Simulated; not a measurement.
Q: The einsteinium ion Es3+, 96 electrons, occupied as [Rn] 5f10. Calculated with a radial shooting solver on a logarithmic mesh with Libxc functionals: scalar-relativistic Kohn-Sham, r2SCAN, spin-polarised, spherical densities, finite nucleus; open shells are filled with parallel spins first (spin-orbit coupling, left out, can overturn this in heavy ions); meta-GGA in the generalised Kohn-Sham scheme; Fermi nuclear charge, rms radius 5.85 fm (estimated from 0.836 A^(1/3) + 0.57 fm). Some entries of the table are withheld. Estimate them.

orbital,occ.,eigenvalue (hartree),<r> (bohr),<1/r> (bohr^-1)
1s down,1,-5114.268,0.01220,140.8
1s up,1,-5114.268,0.01220,140.8
2s down,1,-986.5385,0.05114,33.28
2s up,1,-986.5385,0.05114,33.28
2p up,3,-796.8003,0.04873,26.56
2p down,3,-796.8000,0.04873,26.56
3s up,1,-256.2467,0.1321,12.18
3s down,1,-256.2165,0.1321,12.18
3p up,3,-204.3087,0.1381,10.32
3p down,3,-204.2765,0.1381,10.32
3d up,5,-164.1095,0.1263,9.471
3d down,5,-164.0849,0.1263,9.472
4s up,1,-69.12131,0.2840,5.332
4s down,1,-69.10777,0.2840,5.330
4p up,3,-52.15746,0.3089,4.601
4p down,3,-52.14952,0.3089,4.599
4d up,5,-36.76708,0.3195,4.147
4d down,5,-36.75661,0.3195,4.147
4f up,7,-21.13417,0.3101,3.804
4f down,7,-21.10989,0.3101,3.804
5s up,1,-16.72527,0.5804,2.444
5s down,1,-16.64453,0.5790,2.452
5p up,3,-11.34849,0.6564,2.085
5p down,3,-11.23698,0.6547,2.093
5d up,5,-6.10023,0.7575,(1)
5d down,5,-5.96884,0.7564,(2)
6s up,1,-3.28372,1.263,1.053
6s down,1,-3.18735,1.275,1.040
6p up,3,-1.97660,1.559,(3)
6p down,3,-1.91602,1.580,(4)
5f up,7,-1.29606,(5),1.225
5f down,3,-1.17481,(6),1.208

A: 
(1) 5d up <1/r> (bohr^-1): 1.756
(2) 5d down <1/r> (bohr^-1): 1.761
(3) 6p up <1/r> (bohr^-1): 0.8285
(4) 6p down <1/r> (bohr^-1): 0.8145
(5) 5f up <r> (bohr): 1.079
(6) 5f down <r> (bohr): 1.101

Time and hardware: the calculation behind this took 0.25 s of wall time on one thread (processor not recorded).
